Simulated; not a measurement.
Polarisability of neutral neptunium, [Rn] 5f4 6d1 7s2, at imaginary frequency. Method: scalar-relativistic Kohn-Sham, LDA (Slater exchange, Perdew-Wang correlation), spin-polarised, spherical densities, finite nucleus; open shells are filled with parallel spins first (spin-orbit coupling, left out, can overturn this in heavy ions); Fermi nuclear charge, rms radius 5.7436 fm; computed with a radial shooting solver on a logarithmic mesh with Libxc functionals. Response by self-consistent Sternheimer equations with the Hartree and adiabatic LDA kernel, the relativistic mass of each level held fixed and spin-orbit coupling left out.

w (hartree),alpha1(iw) (bohr^3)
0.00266,139.6
0.0143,137.7
0.0360,128.9
0.0697,109.7
0.118,82.92
0.186,56.37
0.280,36.13
0.413,22.84
0.605,14.53
0.892,9.172
1.35,5.533
2.12,3.043
3.59,1.445
6.94,0.5280
17.5,0.1167

Static values: alpha1 = 139.7 bohr^3 (20.70 angstrom^3; uncoupled 276.5). Recommended static value: 151 bohr^3 (Schwerdtfeger and Nagle, 2023 table).

Timing: the run behind this took 4.4 s of wall time on one thread (processor not recorded).
